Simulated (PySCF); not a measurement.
Several orderings of computed values.

Each SMILES stands for a single optimised conformer of the isolated species, non-relativistic unless stated. Electronic properties by PySCF.

Dipoles, sizes and rotational constants follow the conformer. The torsions of the flexible species, by atom-mapped SMILES:
- `[CH2:1]=[CH:2][SiH2:3][P:4]([SiH3:5])[SiH2:6][Cl:7]`: C1–C2–Si3–P4 -6°, C2–Si3–P4–Si5 178°, Si3–P4–Si6–Cl7 179°
- `[CH3:1][CH2:2][SiH2:3][S:4][SiH3:5]`: C1–C2–Si3–S4 180°, C2–Si3–S4–Si5 180°
- `[F:1][C:2]1=[CH:3][C@@H:4]2[C:5]([CH:6]([F:7])[F:8])=[CH:9][C@H:10]12`: C4–C5–C6–F7 58°
- `[F:1][C:2]([F:3])([F:4])[c:5]1[cH:6][cH:7][cH:8][cH:9][cH:10]1`: F1–C2–C5–C6 89°
- `[CH:1]#[C:2][SiH2:3][CH2:4][N:5]([CH3:6])[SiH3:7]`: C2–Si3–C4–N5 180°, Si3–C4–N5–C6 68°
- `[CH3:1][S:2][c:3]1[cH:4][n:5][n:6][n:7][cH:8]1`: C1–S2–C3–C4 0°
- `[CH2:1]=[N:2][OH:3]`: H–O3–N2–C1 180°

The conformers of `N#C[SiH]1[SiH2][SiH2][SiH2][SiH2]1` aren't listed.

Question: Rank by HOMO–LUMO gap, lowest first (PBE0/def2-SVPD at GFN2-xTB geometries).
A. `P([SiH3])([SiH2]Cl)[SiH2]C=C`
B. `CC[SiH2]S[SiH3]`
C. `[C@H]12[C@H](C=C1F)C(C(F)F)=C2`
D. `N#C[SiH]1[SiH2][SiH2][SiH2][SiH2]1`

Answer: D (6.21 eV), C (6.36 eV), A (6.48 eV), B (7.06 eV).

Q: Give the two extremes of that set in kcal/mol.

A: `N#C[SiH]1[SiH2][SiH2][SiH2][SiH2]1`: 143 kcal/mol; `CC[SiH2]S[SiH3]`: 163 kcal/mol.

Question: Rank by lowest triplet excitation (Tamm–Dancoff), lowest first (TDA PBE0/def2-SVPD at GFN2-xTB geometries).
A. `CC[SiH2]S[SiH3]`
B. `FC1=C[C@@H]2C(C(F)F)=C[C@H]12`
C. `C=C[SiH2]P([SiH3])[SiH2]Cl`
D. `N#C[SiH]1[SiH2][SiH2][SiH2][SiH2]1`

Answer: B (3.82 eV), C (4.29 eV), D (4.65 eV), A (5.45 eV).

Q: Give the two extremes of that set in kJ/mol.

A: `FC1=C[C@@H]2C(C(F)F)=C[C@H]12`: 369 kJ/mol; `CC[SiH2]S[SiH3]`: 526 kJ/mol.

Question: Rank by lowest singlet excitation, highest first (TDDFT PBE0/def2-SVPD at GFN2-xTB geometries).
A. `CC[SiH2]S[SiH3]`
B. `N#C[SiH]1[SiH2][SiH2][SiH2][SiH2]1`
C. `C=C[SiH2]P([SiH3])[SiH2]Cl`
D. `FC1=C[C@@H]2C(C(F)F)=C[C@H]12`

Answer: A (5.77 eV), C (5.36 eV), D (5.13 eV), B (4.95 eV).

Q: By how much do the two ends of that ranking differ?

A: By 0.82 eV, between `CC[SiH2]S[SiH3]` and `N#C[SiH]1[SiH2][SiH2][SiH2][SiH2]1`.

Question: Rank by electronic spatial extent ⟨r²⟩ about the centre of nuclear charge, highest first (wB97X-D/def2-SVPD at GFN2-xTB geometries).
A. `CSc1cnnnc1` (C4H5N3S)
B. `FC(F)(F)c1ccccc1` (C7H5F3)
C. `C=NO` (CH3NO)
D. `C#C[SiH2]CN(C)[SiH3]` (C4H11NSi2)

Answer: D (1644 bohr²), B (1369 bohr²), A (1147 bohr²), C (147 bohr²).

Question: Rank by static isotropic polarisability, highest first (PBE0/def2-SVPD at GFN2-xTB geometries).
A. `FC1=C[C@@H]2C(C(F)F)=C[C@H]12`
B. `[SiH2](P([SiH2]C=C)[SiH3])Cl`
C. `CC[SiH2]S[SiH3]`
D. `N#C[SiH]1[SiH2][SiH2][SiH2][SiH2]1`

Answer: D (158.8 au), B (146.1 au), C (101.6 au), A (75.0 au).

Q: By how much do the two ends of that ranking differ?

A: By 83.8 au, between `N#C[SiH]1[SiH2][SiH2][SiH2][SiH2]1` and `FC1=C[C@@H]2C(C(F)F)=C[C@H]12`.

Question: Rank by smallest rotational constant, lowest first (GFN2-xTB).
A. `FC1=C[C@@H]2C(C(F)F)=C[C@H]12` (C7H5F3)
B. `C=NO` (CH3NO)
C. `CSc1cnnnc1` (C4H5N3S)
D. `C=C[SiH2]P([SiH3])[SiH2]Cl` (C2H10ClPSi3)

Answer: D (0.485 GHz), A (0.728 GHz), C (0.956 GHz), B (9.982 GHz).

Wall times: TDDFT PBE0/def2-SVPD (4 runs, 15 to 17 atoms), 35 s to 2.5 min each; TDDFT wB97X-D/def2-SVPD (4 runs, 6 to 18 atoms), 4.7 s to 2.5 min each. They ran on one thread of various Arm Neoverse and Intel Xeon processors (where recorded). The times give a sense of scale, and aren't a controlled comparison. Some hosts were shared with other jobs, which can slow a run.
